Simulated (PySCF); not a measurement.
Magnetic susceptibility: `O=C([C@@H](C=C)C)OC`, C6H10O2

Geometry (Å), atoms numbered from 1 in this order:
```xyz
18

C    -1.6608    1.1019   -1.6417
C    -1.2329   -0.0180   -1.0911
C    -0.7651   -0.1358    0.3331
C    -1.4289   -1.3210    1.0331
C     0.7394   -0.3444    0.2623
O     1.2860   -1.3839    0.0084
O     1.3845    0.8041    0.4950
C     2.8030    0.7773    0.3998
H    -1.9845    1.1429   -2.6678
H    -1.7098    2.0250   -1.0876
H    -1.1811   -0.9358   -1.6609
H    -0.9572    0.7987    0.8656
H    -1.1437   -1.3516    2.0821
H    -1.1129   -2.2483    0.5616
H    -2.5108   -1.2372    0.9646
H     3.1727    1.5985    1.0097
H     3.1070    0.9128   -0.6400
H     3.1863   -0.1788    0.7620
```

Method used: PySCF, GIAO B3LYP/pcSseg-1 magnetisability, rotational g tensor and spin-rotation constants, non-relativistic, gas phase. Geometry: GFN2-xTB.

(1) What are the magnetisability and the molar susceptibility?

(2) Split it along the inertial axes a, b, c into diamagnetic and paramagnetic parts about the centre of mass, with the quadrupole moment.

(3) And the rotational g tensor?

Answers

(1) Isotropic -1165 × 10⁻³⁰ J/T², or -70.2 × 10⁻⁶ cm³/mol; principal values -1311, -1218, -967 × 10⁻³⁰ J/T², anisotropy 308 × 10⁻³⁰ J/T² (root of half the summed squared differences of the principal values). The susceptibility is in cgs units.

(2) 
```tsv
axis	χ (10⁻⁶ cm³/mol)	diamagnetic (10⁻⁶ cm³/mol)	paramagnetic (10⁻⁶ cm³/mol)	summed x² of all electrons (Å²)	quadrupole Θ (D Å)
a	-75.1	-529.6	454.4	185.9	+6.18
b	-70.4	-939.0	868.6	89.4	-2.44
c	-65.0	-1168.1	1103.1	35.4	-3.74
```
Anisotropies 2χaa − χbb − χcc = -14.9 and 2χbb − χaa − χcc = -0.6 × 10⁻⁶ cm³/mol. Θ is traceless in Buckingham's convention.

(3) 
```csv
axis,rotational constant (GHz),g,nuclear part,electronic part
a,2.9382,-0.0183,0.6089,-0.6273
b,1.4713,-0.0090,0.5914,-0.6004
c,1.1624,-0.0096,0.5928,-0.6024
```
Asymmetric top; isotopes 12C, 1H, 16O; no vibrational averaging.

Time and hardware: a run of the PySCF calculation behind this (18 atoms in its input) took 35 s on one thread of Arm Neoverse V2, with a peak memory of 0.83 GiB. The host was shared, so the time is rough.
